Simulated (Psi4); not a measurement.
Someone meant to run PBE/pcseg-1 run with Psi4 on silylarsine (H$_{5}$AsSi), singlet, at a GFN2-xTB geometry.

Here is a job for Psi4.
```
memory 2 GB

molecule {
0 1
Si
As 1 2.322651
H  1 1.468874 2 109.621230
H  1 1.468792 3 107.704279 2 119.272972
H  1 1.467757 4 107.333324 3 -115.278007
H  2 1.501059 1 92.649845 5 43.811013
H  2 1.501192 6 89.360519 1 92.552323
}

set {
  basis pcseg-1
  basis_set df
}

energy('pbe')
print_variables()
```

It wrote (shortened):

```
Error: option BASIS_SET is not contained in the list of available options.

Error: option BASIS_SET is not contained in the list of available options.

Did you mean?

Did you mean?

Traceback (most recent call last):
  File "psi4", line 375, in <module>
  File "<string>", line 27, in <module>

RuntimeError:
Fatal Error: BASIS_SET is not a valid option.
The most recent 5 function calls were:

psi::PsiException::PsiException(std::__cxx11::basic_string<char, std::char_traits<char>, std::allocator<char> >, char const*, int)

Printing out the relevant lines from the Psithon --> Python processed input file:
    H  2 1.501059 1 92.649845 5 43.811013
    H  2 1.501192 6 89.360519 1 92.552323
    """)
    core.IO.set_default_namespace("")
    core.set_global_option("BASIS", "pcseg-1")
--> core.set_global_option("BASIS_SET", "df")
    energy('pbe')
    print_variables()

!----------------------------------------------------------------------------------!
!                                                                                  !
! Fatal Error: BASIS_SET is not a valid option.                                    !
! The most recent 5 function calls were:                                           !
! psi::PsiException::PsiException(std::__cxx11::basic_string<char,                 !
!     std::char_traits<char>, std::allocator<char> >, char const*, int)            !
!                                                                                  !
!----------------------------------------------------------------------------------!
```

### Question
Find the mistake and give the fix.

### Answer
An option was typed that Psi4 doesn't have. The program stops before any SCF cycle: `Fatal Error: BASIS_SET is not a valid option.`. Mend: drop it, or use the name from the manual with a value that fits.
```diff
   basis pcseg-1
-  basis_set df
 }
```
The mended run converges to -2527.60784 Eh.
